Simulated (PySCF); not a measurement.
Nd(NCS)2 at several levels of theory

Computed with PySCF 2.14.0 (density fitting, no spin-orbit coupling) at the geometry relaxed with PBE0:

```xyz
7
Nd(NCS)2 (singlet in the valence; each metal's 4f electrons, 4 of them, lie in its core potential, out of spins and levels)
Nd    0.0000    0.0000   -0.8018
N     2.1552    0.0000    0.2244
C     3.2393    0.0000    0.7361
S     4.6850    0.0000    1.4051
N    -2.1552    0.0000    0.2244
C    -3.2393    0.0000    0.7361
S    -4.6850    0.0000    1.4051
```

| level | basis | state | HOMO (eV) | gap (eV) | charge on Nd1 (e) | population of f-type functions on Nd1 (polarisation alone where 4f lies in the core) | dipole about the centre of mass (D) | largest force component (eV/Å) |
| --- | --- | --- | --- | --- | --- | --- | --- | --- |
| PBE0 | Nd lcecp-0-SVP with ECP50, N def2-SVP, C def2-SVP, S def2-SVP | singlet | – | – | 1.15 | 0.03 | 8.40 | 0.01 |
| TPSSh | the same | singlet | – | – | 1.13 | 0.02 | 8.34 | 0.49 |
| r2SCAN | the same | singlet | – | – | 1.13 | 0.02 | 8.31 | 0.51 |

In the lcecp rows the 4f levels are missing from HOMO and gap, and the state counts the valence alone.

Charges are Mulliken's, which hang on the basis. The relaxation used the grid (50, 194), these runs (75, 302) or, all-electron (x2c bases, spin-free X2C Hamiltonian), (99, 590).

Question: What does PBE0 with Nd lcecp-0-TZVP with ECP50, N def2-TZVP, C def2-TZVP, S def2-TZVP give here?

Answer: state singlet, charge on Nd1 (e) 1.41, population of f-type functions on Nd1 (polarisation alone where 4f lies in the core) 0.03, dipole about the centre of mass (D) 8.54, largest force component (eV/Å) 0.74. Time: 39 s on 2 threads of Arm Neoverse V1, on a shared host, from free ions and atoms.

An lcecp potential fixes the number of 4f electrons, so in runs with it no electron can move into or out of that shell; real Nd(II) is rare or takes another configuration.
